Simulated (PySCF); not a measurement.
Isomers of C6H11FSi2, mass 158.038 u with the commonest isotopes. Method: PBE0/pcSseg-1 in PySCF (dipole) on a GFN2-xTB geometry, gas phase. One conformer each, none proved a minimum here; rigid rotors.

Task: Order these by radius of gyration √(Σ m r²/M), smallest first.
A. `[CH:1]#[C:2][CH2:3][CH2:4][Si:5]1([F:6])[CH2:7][SiH2:8][CH2:9]1` with C2–C3–C4–Si5 66°, C3–C4–Si5–F6 58°
B. `[CH:1]#[C:2][SiH2:3][Si@H:4]1[CH2:5][C@H:6]([CH2:7][F:8])[CH2:9]1` with C2–Si3–Si4–C5 147°, C5–C6–C7–F8 -177°, Si3–Si4–C5–C6 124°, Si4–C5–C6–C7 106°, C5–C6–C9–Si4 11°, Si3–Si4–C9–C6 -124°
C. `[CH3:1][C:2]#[C:3][Si@@H:4]1[CH2:5][SiH2:6][C@@H:7]([F:8])[CH2:9]1` with C3–Si4–C5–Si6 -126°, Si4–C5–Si6–C7 -10°, C5–Si6–C7–F8 -85°, Si6–C7–C9–Si4 -42°

Result: A (2.333 Å), C (2.605 Å), B (2.838 Å).

Task: Order these by rotational constant A, smallest first.
A. `[CH:1]#[C:2][CH2:3][CH2:4][Si:5]1([F:6])[CH2:7][SiH2:8][CH2:9]1` with C2–C3–C4–Si5 66°, C3–C4–Si5–F6 58°
B. `[CH3:1][C:2]#[C:3][Si@@H:4]1[CH2:5][SiH2:6][C@@H:7]([F:8])[CH2:9]1` with C3–Si4–C5–Si6 -126°, Si4–C5–Si6–C7 -10°, C5–Si6–C7–F8 -85°, Si6–C7–C9–Si4 -42°
C. `[CH:1]#[C:2][SiH2:3][Si@H:4]1[CH2:5][C@H:6]([CH2:7][F:8])[CH2:9]1` with C2–Si3–Si4–C5 147°, C5–C6–C7–F8 -177°, Si3–Si4–C5–C6 124°, Si4–C5–C6–C7 106°, C5–C6–C9–Si4 11°, Si3–Si4–C9–C6 -124°

Result: A (1852 MHz), B (2476 MHz), C (3433 MHz).

Task: Order these by rotational constant C, largest first.
A. `[CH:1]#[C:2][SiH2:3][Si@H:4]1[CH2:5][C@H:6]([CH2:7][F:8])[CH2:9]1` with C2–Si3–Si4–C5 147°, C5–C6–C7–F8 -177°, Si3–Si4–C5–C6 124°, Si4–C5–C6–C7 106°, C5–C6–C9–Si4 11°, Si3–Si4–C9–C6 -124°
B. `[CH:1]#[C:2][CH2:3][CH2:4][Si:5]1([F:6])[CH2:7][SiH2:8][CH2:9]1` with C2–C3–C4–Si5 66°, C3–C4–Si5–F6 58°
C. `[CH3:1][C:2]#[C:3][Si@@H:4]1[CH2:5][SiH2:6][C@@H:7]([F:8])[CH2:9]1` with C3–Si4–C5–Si6 -126°, Si4–C5–Si6–C7 -10°, C5–Si6–C7–F8 -85°, Si6–C7–C9–Si4 -42°

Result: B (642.5 MHz), C (499.0 MHz), A (414.6 MHz).

```csv
SMILES,point group,Ia (u·Å²),Ib (u·Å²),Ic (u·Å²),κ,μa (D),μb (D),μc (D)
C#C[SiH2][Si@H]1C[C@H](CF)C1,C1,147.20,1180.07,1218.84,-0.99,1.05,0.81,0.91
C#CCC[Si]1(F)C[SiH2]C1,C1,272.83,661.20,786.52,-0.80,0.28,0.34,1.67
CC#C[Si@@H]1C[SiH2][C@@H](F)C1,C1,204.15,927.75,1012.80,-0.95,2.38,1.04,1.44
```

Timing: 3 timed runs behind this (PBE0/pcSseg-1 NMR shielding; inputs of 20 atoms) took 79 s to 2.1 min of wall time each, on one thread of Arm Neoverse N1 or Intel Xeon at 2.5 GHz. The hosts were shared, so the times are rough.
